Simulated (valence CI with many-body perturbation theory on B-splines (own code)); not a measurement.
# Questions on Lr53+

Method: relativistic CI+MBPT: four valence electrons over a frozen Dirac-Fock core [Kr] 4d10, a basis of 7 s, 7 p, 7 d, 7 f, 4 g, 2 h functions for each j, with the one-electron correlation potential Σ1 (screened to all orders), the two-electron term Σ2, the three-electron term Σ3, Breit, model QED; selected single and double excitations, second order for the rest, scaled by the run's own slope (own B-spline code, finite nucleus).

No measured spectrum was set against this ion. As an estimate, large intervals hold to a few tenths of a per cent, small ones and those within an open d or f shell to about a per cent. The list stops below the first excitations out of the core.

Levels are named by their leading jj configuration (3d3/2^4 stands for four electrons in 3d with j = 3/2), which in mixed levels can hold well under half, so a name can repeat and another be missing.

Rates and lifetimes use the calculated energies. Strong lines usually hold to 10 to 20 %, long lifetimes can be off by a factor of two.

(1) What is the ground level?

(2) Name the longest-lived excited levels whose lifetime is computed, and their main decay.

(3) What is the ionisation energy?

(4) How well does LS coupling describe the low levels?

## Answers

(1) (4f5/2^4) J=4, composition 40 % 4f4 3H + 37 % 4f4 5I + 10 % 4f4 1G, g = 0.780.

(2) (4f5/2^4) J=2 at 6.51 eV lives 25.9 s, mostly by E2 to (4f5/2^4) J=4; (4f5/2^3 4f7/2) J=8 at 30.71 eV lives 907 ms, mostly by M1 to (4f5/2^3 4f7/2) J=7; (4f5/2^3 4f7/2) J=7 at 30.06 eV lives 144 ms, mostly by M1 to (4f5/2^3 4f7/2) J=6.

(3) 3035.3 eV; NIST lists 2960 ± 150 eV (theoretical).

(4) Among the lowest 20 levels the leading LS term, summed over configurations, holds 39 % on average. For single configurations the figures are 39 % in LS and 95 % in jj coupling. Terms mix most in the J = 4 level at 45.44 eV, where the leading one holds 21 %.

Run time: the calculation behind this took 2.4 min (wall time) on one thread of Intel Xeon at 2.3 GHz. The host was shared, so the time is rough.
